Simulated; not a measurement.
C₁₁H₁₄Hf⁺, that is HfCp2MeH with one electron fewer, relaxed as a doublet with UKS PBE-D4/def2-SVP, starting from the PBE-D4/def2-SVP geometry of the neutral singlet. Force threshold 0.03 eV/Å.

In the def2 sets Hf takes a core potential; there is no spin–orbit coupling. The relaxation made no stability test and no search for a lower SCF solution. No other spin state of charge 1 was run.

Start:

Cartesian coordinates in Å:
```
Hf -0.278 -0.212 0.167
C -1.715 1.827 -0.269
C -2.289 0.776 -1.041
C -1.352 0.414 -2.057
C -0.205 1.244 -1.916
C -0.418 2.106 -0.799
H -2.183 2.332 0.583
H -3.273 0.320 -0.885
H -1.492 -0.376 -2.805
H 0.689 1.222 -2.551
H 0.278 2.870 -0.429
C 1.323 -1.945 1.170
C 2.028 -0.710 1.118
C 2.180 -0.348 -0.254
C 1.582 -1.378 -1.048
C 1.053 -2.365 -0.166
H 1.014 -2.472 2.081
H 2.374 -0.129 1.981
H 2.701 0.541 -0.631
H 1.546 -1.413 -2.144
H 0.529 -3.282 -0.459
C -0.584 0.541 2.274
H -0.232 -0.184 3.039
H -1.673 0.705 2.445
H -0.082 1.512 2.491
H -1.522 -1.596 0.102
```

Question: Estimate the energy that the relaxation releases and the steps that it takes.

Answer: 11.3 kcal/mol, in 17 steps; 48 s on 2 threads of AMD EPYC 7R13 on a shared host and a share (18 GiB) of an NVIDIA H100 80GB HBM3. The force fell under the threshold at step 14, but the optimiser went on and released 0.004 eV more. No frequencies were taken in this run, so the end may be a saddle point.

Question: Does the start keep its bonding?

Answer: By distances, no bond broke or formed. The bond that changes most is Hf1–C16, from 2.55 to 2.50 Å (atoms count from 1).

Question: Predict the relaxed structure.

Answer: 
| atom | x (Å) | y (Å) | z (Å) |
| --- | --- | --- | --- |
| Hf1 | -0.2308 | -0.0577 | 0.2300 |
| C2 | -1.8643 | 1.7504 | -0.3436 |
| C3 | -2.1731 | 0.6530 | -1.2040 |
| C4 | -1.0642 | 0.4735 | -2.0864 |
| C5 | -0.0688 | 1.4663 | -1.7722 |
| C6 | -0.5578 | 2.2477 | -0.6938 |
| H7 | -2.5276 | 2.1716 | 0.4259 |
| H8 | -3.1092 | 0.0825 | -1.2208 |
| H9 | -1.0036 | -0.2654 | -2.8968 |
| H10 | 0.8788 | 1.6178 | -2.3049 |
| H11 | -0.0474 | 3.1089 | -0.2386 |
| C12 | 1.2292 | -1.8559 | 1.2243 |
| C13 | 2.0838 | -0.7264 | 0.9924 |
| C14 | 2.1328 | -0.4912 | -0.4072 |
| C15 | 1.3287 | -1.4964 | -1.0505 |
| C16 | 0.7615 | -2.3317 | -0.0432 |
| H17 | 1.0125 | -2.3112 | 2.1995 |
| H18 | 2.6188 | -0.1569 | 1.7643 |
| H19 | 2.7362 | 0.2745 | -0.9113 |
| H20 | 1.2159 | -1.6293 | -2.1339 |
| H21 | 0.1328 | -3.2141 | -0.2079 |
| C22 | -0.3828 | 0.4086 | 2.4856 |
| H23 | 0.0611 | 0.1124 | 3.4463 |
| H24 | -1.4248 | 0.0261 | 2.3192 |
| H25 | -0.1921 | 1.4707 | 2.1932 |
| H26 | -1.5455 | -1.3278 | 0.2345 |
Bond lengths: 11 × C–Hf 2.31 to 2.53 Å; 10 × C–C 1.42 to 1.44 Å; 13 × C–H 1.10 to 1.12 Å; 1 × H–Hf 1.83 Å.
